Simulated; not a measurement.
The numbers below are computed, except where a source is named.
All-electron atom: Es in [Rn] 5f11 7s2 (the NIST ground configuration). Code: a radial shooting solver on a logarithmic mesh with Libxc functionals. Model: Dirac Kohn-Sham, BLYP, spin-unpolarised, spherical densities, point nucleus; open shells fill j = l - 1/2 first.

Radial electron density D(r) = 4 pi r^2 rho(r):

```
   r/bohr * D(r) (the largest magnitude, 195, reaches the edge; | marks zero)
 0.001635 |                *
 0.001934 |                    *
 0.002288 |                       *
 0.002706 |                           *
 0.003201 |                               *
 0.003787 |                                   *
  0.00448 |                                       *
 0.005257 |                                         *
 0.006219 |                                            *
 0.007356 |                                            *
 0.008702 |                                            *
  0.01029 |                                           *
  0.01218 |                                        *
   0.0144 |                                       *
  0.01704 |                                      *
  0.02016 |                                        *
  0.02365 |                                            *
  0.02798 |                                                 *
   0.0331 |                                                     *
  0.03916 |                                                      *
  0.04632 |                                                   *
  0.05479 |                                               *
  0.06481 |                                            *
  0.07667 |                                              *
   0.0907 |                                                   *
   0.1064 |                                                     *
   0.1259 |                                                  *
   0.1489 |                                         *
   0.1762 |                                   *
   0.2084 |                                    *
   0.2465 |                                       *
   0.2916 |                                     *
    0.345 |                            *
   0.4081 |                   *
   0.4789 |              *
   0.5665 |             *
   0.6702 |            *
   0.7928 |          *
   0.9378 |       *
    1.109 |     *
    1.312 |   *
    1.552 |  *
    1.836 | *
    2.155 |*
    2.549 |*
    3.016 *
    3.567 *
     4.22 *
    4.992 *
    5.905 *
    6.985 *
    8.263 *
    9.697 *
    11.47 *
```

D(r) has 4 maxima, at r = 0.00760, 0.0376, 0.106, 0.259 bohr, and minima at 0.0162, 0.0664, 0.186 bohr, inside which lie 2.12, 10.80, 30.26 electrons.

The calculation behind this took 0.27 s of wall time on one thread (processor not recorded).
